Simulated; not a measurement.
`C[Si@H](Cl)S[Si@H](F)Cl`, charge 0, multiplicity 1.

(1) Give a relaxed structure at PBE0-D4/def2-TZVP. (Best estimate.)

Answers

(1) The calculation gave: 
```xyz
12

C     1.6999   -0.9029    0.0108
Si   -0.0108   -1.1421    0.6704
Cl   -1.2020   -1.9139   -0.8212
S    -0.8611    0.6755    1.4317
Si   -1.3489    1.6480   -0.3756
F    -0.1220    1.5925   -1.3884
Cl   -1.7207    3.5950    0.0761
H     2.1089   -1.8587   -0.3254
H     2.3455   -0.4985    0.7942
H     1.6915   -0.2064   -0.8290
H    -0.0620   -2.0719    1.8202
H    -2.5182    1.0833   -1.0637
```
This is one stationary point; other conformers may exist.

Wall time of a run on this molecule (12 atoms): PBE0-D4/def2-TZVP relaxation, 42 s. It ran on one NVIDIA H100 GPU, with 2 threads of AMD EPYC 7R13. The host and GPU were shared, and the program was a development build.
